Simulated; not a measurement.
Reactions of C₇H₁₆, SMILES `CCCCCCC`.

Isolated molecules relaxed with PBE0-D4/def2-TZVP; ΔE leaves out vibrations. CCSD(T)/CBS is the MP2 limit (def2-TZVPP, def2-QZVPP) plus CCSD(T) − MP2 in def2-TZVPP, frozen cores. This one scheme is used for every species. DFT in def2-TZVPP. B3LYP here is the variant with VWN-RPA as its local correlation; programs differ in this. For Ge, Se outer-core shells are correlated without core-valence functions, which leaves a few kJ/mol of doubt a bond. Scalar relativity is left out up to krypton. One conformer a species, not always the lowest.

```csv
reaction,PBE0-D4 (kJ/mol),B3LYP-D4 (kJ/mol),HF/CBS(def2) (kJ/mol),PBE-D4 (kJ/mol)
`CCCCCCC` + `CPC` → `CP(C)C` + `CCCCCC`,-23,-23,-10,-24
`CCCCCCC` + `CCCCCO` → `CCCCCCCCCCO` + `CC`,4,4,17,4
`CCCCCCC` + H₂S → `CCCCCS` + `CC`,5,4,11,3
`CCCCCCC` + `OBF` → `CCOBF` + `CCCCC`,40,34,29,37
`CCCCCCC` + H₂O → `CCCCO` + `CCC`,41,36,25,38
`CCCCCCC` + `CC(=N)N` → `CNC(C)=N` + `CCCCCC`,21,18,27,20
`CCCCCCC` + `COC(=O)O` → `CCCOC(=O)OC` + `CCCC`,30,24,16,28
`CCCCCCC` + `[OH][GeH2][SeH]` → `C[Se][GeH2][OH]` + `CCCCCC`,8,5,19,5
`CCCCCCC` + CH₃NH₂ → `CCCCNC` + `CCC`,17,14,17,15
`CCCCCCC` + CH₃OH → `CCCOC` + `CCCC`,22,17,11,20
```

(1) Give the CCSD(T)/CBS values in the same order. (An estimate is asked.)

Largest T1 diagnostic: 0.014, for `COC(=O)O`.

## Answers

(1) The program gave: -23, 3, 9, 43, 49, 22, 31, 7, 21, 27 kJ/mol.

Wall-clock times of runs on species here (3 to 33 atoms): PBE0-D4/def2-TZVPP single point (26 runs), 0.2 to 5.5 s each on 2 to 10 threads, plus one NVIDIA H100 GPU for 8 of the runs; CCSD(T)/def2-QZVPP single point (5 runs), 1.4 s to 4.8 min each on 2 threads. They ran on various AMD EPYC and Arm Neoverse processors (where recorded). Some hosts and some GPUs were shared, so the times are rough. The program was a development build.
